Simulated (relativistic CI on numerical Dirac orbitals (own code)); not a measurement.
Radial Dirac CI calculation of Xe³¹⁺.

Command:

```sh
python run_levels.py task.json out
```

Input:

```
atom Xe  Z=54  charge=31  electrons=23
nucleus A=132  rms_radius_fm=4.7859
hamiltonian dirac-coulomb  breit=off  qed=on  c_scale=1
orbitals kli  potential=per-configuration
slater_scale 1
correlation none
mixing on
grid step=0.0125 r_max=3.7
scf mixing=0.4 start=green max_iterations=30 tolerance=1e-10 node_fill=0.05
configurations
  [Ar] 3d5
  [Ne] 3s2 3p5 3d6
end
```

Output:

```
SCF 1: [Ar] 3d5
 iter      energy (Ha)   residual   last orbital (Ha)
    1     -6738.868775   5.23e+00   -110.65386
    2     -6789.428588   2.96e+00    -91.50313
    3     -6812.138930   1.40e-01    -70.35331
    4     -6812.218571   9.16e-02    -71.10984
    5     -6812.238048   1.49e-03    -70.51786
    6     -6812.238048   1.27e-04    -70.50764
    7     -6812.238050   2.47e-05    -70.50629
    8     -6812.238050   5.85e-08    -70.50649
    9     -6812.238050   1.22e-07    -70.50649
   10     -6812.238050   7.24e-10    -70.50649
   11     -6812.238050   2.79e-11    -70.50649
SCF 2: [Ne] 3s2 3p5 3d6
 iter      energy (Ha)   residual   last orbital (Ha)
    1     -6727.858073   5.27e+00   -110.65386
    2     -6779.789842   2.97e+00    -91.33307
    3     -6803.006517   1.46e-01    -70.07661
    4     -6803.098222   9.47e-02    -70.86436
    5     -6803.119043   1.21e-03    -70.24374
    6     -6803.119046   4.35e-04    -70.23793
    7     -6803.119042   3.09e-05    -70.23408
    8     -6803.119043   7.20e-08    -70.23432
    9     -6803.119043   2.27e-07    -70.23432
   10     -6803.119043   2.39e-10    -70.23432
   11     -6803.119043   4.90e-11    -70.23432
orbital energies (Ha): 2s -248.1250  2p1/2 -236.6251  2p3/2 -224.5955  3s -85.7661  3p1/2 -81.1902  3p3/2 -78.5726  3d3/2 -71.0980  3d5/2 -70.5065
configuration averages (Ha): Dirac-Coulomb, Breit, QED
  3p6 3d5                      -6812.238050    0.000000    3.839240
  3p5 3d6                      -6803.119043    0.000000    3.835588
levels: no., configuration, term, J, E (cm-1), weight
   1 3p6 3d5                6S   5/2              0.0  0.56
   2 3p6 3d5                2F   5/2          96023.8  0.26
   3 3p6 3d5                4G   7/2         156783.4  0.49
   4 3p6 3d5                4D   3/2         162742.1  0.42
   5 3p6 3d5                4G   11/2        166707.6  0.55
   6 3p6 3d5                4G   9/2         183075.0  0.62
   7 3p6 3d5                4D   5/2         185533.4  0.34
   8 3p6 3d5                4P   1/2         197801.2  0.61
   9 3p6 3d5                4D   7/2         230439.1  0.26
  10 3p6 3d5                2D   5/2         240890.7  0.37
  11 3p6 3d5                4D   7/2         266590.2  0.36
  12 3p6 3d5                2I   11/2        268138.8  0.60
  13 3p6 3d5                2D   3/2         274664.9  0.52
  14 3p6 3d5                4D   1/2         285624.0  0.73
lowest total energy -6809.931860 Ha
end: converged
```

Against the reference input this run has: iteration limit 30, SCF tolerance 1e-10, Breit term off. The reference run ends at -6804.435091 Ha with Breit and QED terms.
